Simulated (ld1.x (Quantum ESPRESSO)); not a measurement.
## Er: PAW pseudisation with LDA (PZ), scalar-relativistic reference atom.

ld1.x (Quantum ESPRESSO) 7.5 input, shortened:

```
&input
   title='Er', zed=68., rel=1, dft='PZ', iswitch=3,
   config='[Xe] 4f12 5d0 6s2 6p0'
 /
 &inputp
   pseudotype=3, lpaw=.true., tm=.true., lloc=-1, rcloc=0.60,
   nlcc=.true., new_core_ps=.true., rcore=0.35,
   which_augfun='BESSEL', rmatch_augfun=0.70
 /
8
5S  1  0   2.00   0.00  1.60  1.90  0.0
6S  2  0   2.00   0.00  1.60  1.90  0.0
5P  2  1   6.00   0.00  2.05  2.75  0.0
6P  3  1   0.00   0.00  2.05  2.75  0.0
5D  3  2   0.00   0.00  2.05  2.80  0.0
5D  3  2   0.00   0.75  2.05  2.80  0.0
4F  4  3  12.00   0.00  0.65  0.70  0.0
4F  4  3   0.00   1.10  0.65  0.70  0.0
 &test
   configts(1)='4f12 5s2 5p6 5d0 6s2 6p0'
 /
```

All-electron outer shells of the reference configuration (LDA (PZ), scalar-relativistic, ld1.x):

```json
{"shell": "4p", "level (eV)": "-313.93", "outermost node (bohr)": "0.27", "outermost maximum (bohr)": "0.49"}
{"shell": "4d", "level (eV)": "-165.20", "outermost node (bohr)": "0.25", "outermost maximum (bohr)": "0.51"}
{"shell": "5s", "level (eV)": "-52.01", "outermost node (bohr)": "0.60", "outermost maximum (bohr)": "1.11"}
{"shell": "5p", "level (eV)": "-26.52", "outermost node (bohr)": "0.65", "outermost maximum (bohr)": "1.28"}
{"shell": "6s", "level (eV)": "-3.99", "outermost node (bohr)": "1.52", "outermost maximum (bohr)": "3.30"}
{"shell": "4f", "level (eV)": "-3.35", "outermost node (bohr)": "–", "outermost maximum (bohr)": "0.51"}
{"shell": "6p", "level (eV)": "-1.18", "outermost node (bohr)": "1.87", "outermost maximum (bohr)": "4.74"}
{"shell": "5d", "level (eV)": "-1.08", "outermost node (bohr)": "0.73", "outermost maximum (bohr)": "2.13"}
```

(1) Does this generation succeed?

## Answers

(1) No. ld1.x (Quantum ESPRESSO) 7.5 stopped with "new_paw_hamiltonian: negative rho": the pseudo-density turned negative during the self-consistent test, most likely because a state had been found with a wrong node count and its wave set to zero before. Before that it printed "Warning: n=2, l=1 expected 0 nodes, found 1".

Timing: the run behind this lasted 2.1 s of wall time on one thread (processor not recorded).
